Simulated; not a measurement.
`FC1(Br)CC1`. The species carries charge 0 and has multiplicity 1. All single points use the PBE0-D4/def2-TZVP geometry.

```xyz
9

F    -0.531   -0.702    1.680
C    -0.035    0.136    0.746
Br    0.590    1.758    1.543
C    -0.695    0.159   -0.574
C     0.684   -0.460   -0.397
H    -1.532   -0.517   -0.698
H    -0.772    1.102   -1.097
H     1.539    0.065   -0.800
H     0.751   -1.541   -0.404
```

(1) What is the dipole moment at PBE/def2-TZVPP? (Best estimate.)

(2) And with r2SCAN, B3LYP, ωB97M-V? (An estimate is asked.)

(3) Give the Mulliken charges with PBE, r2SCAN, ωB97M-V in def2-TZVPP. (An estimate is asked.)

Answers

(1) The calculation gave: 2.09 D, with components (0.01, -0.56, -2.02) D in this frame, pointing from negative to positive charge.

(2) The program gave: r2SCAN 2.22 D, B3LYP 2.18 D, ωB97M-V 2.15 D.

(3) The calculation gave: 
```tsv
atom	PBE	r2SCAN	ωB97M-V
F1	-0.15	-0.19	-0.18
C2	0.24	0.30	0.19
Br3	-0.09	-0.10	-0.06
C4	-0.18	-0.14	-0.19
C5	-0.18	-0.14	-0.19
H6	0.09	0.07	0.11
H7	0.09	0.07	0.11
H8	0.09	0.07	0.11
H9	0.09	0.07	0.11
```

B3LYP here is the variant with VWN-RPA as its local correlation; programs differ in this.

Wall times of runs on this molecule (9 atoms): PBE0-D4/def2-TZVPP single point, 1 s; B97M-V/def2-TZVPP single point, 2.5 s; wB97M-V/def2-TZVPP single point, 3.3 s; PBE0-D4/def2-TZVP relaxation, 8.5 s; PBE0-D4/def2-TZVP vibrational analysis, 48 s. They ran on 4 threads of AMD EPYC 9R45. The hosts were shared with other jobs. The program was a development build.
